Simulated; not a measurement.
Values are calculated unless marked as measured or tabulated.
Species: the iridium ion Ir4+. Configuration: [Xe] 4f14 5d5 (the NIST ground configuration). Level of theory: Dirac Kohn-Sham, exchange-only PBE, spin-unpolarised, spherical densities, finite nucleus; open shells are shared between the two j in proportion to 2j + 1; Fermi nuclear charge, rms radius 5.4032 fm (a radial shooting solver on a logarithmic mesh with Libxc functionals).

Normalised radial functions P(r) = r R(r) (large component), r in bohr:

r,5p1/2,6s1/2,6p1/2
0.001387,0.0115,0.0396,0.0045
0.002171,0.0189,0.0534,0.0075
0.003398,0.0320,0.0688,0.0127
0.005318,0.0552,0.0820,0.0219
0.008324,0.0954,0.0846,0.0378
0.01303,0.1590,0.0625,0.0630
0.02039,0.2405,0.0017,0.0952
0.03217,0.2951,-0.0888,0.1168
0.05036,0.2081,-0.1318,0.0820
0.07882,-0.1091,-0.0201,-0.0438
0.1234,-0.4128,0.1725,-0.1631
0.1931,-0.1013,0.0749,-0.0364
0.3022,0.5725,-0.2542,0.2266
0.473,0.1815,-0.0288,0.0455
0.7463,-0.9471,0.4223,-0.3696
1.168,-1.0085,-0.0316,-0.1068
1.828,-0.3504,-0.7386,0.5787
2.862,-0.0373,-0.5924,0.6687
4.479,-0.0007,-0.1257,0.2131
7.01,0.0000,-0.0047,0.0138

5p1/2: eigenvalue -109.56 eV, 3 radial nodes at r = 0.0694, 0.206, 0.508 bohr, <r> = 1.05 bohr, 90 % of the charge inside 1.52 bohr. 6s1/2 (empty): eigenvalue -41.510 eV, 5 radial nodes at r = 0.0206, 0.0824, 0.213, 0.484, 1.15 bohr, <r> = 2.29 bohr, 90 % of the charge inside 3.25 bohr. 6p1/2 (empty): eigenvalue -33.340 eV, 4 radial nodes at r = 0.0693, 0.204, 0.494, 1.25 bohr, <r> = 2.60 bohr, 90 % of the charge inside 3.69 bohr.

The run behind this took 0.18 s on one thread of Arm Neoverse V2. The host was shared with other jobs, which can slow a run.
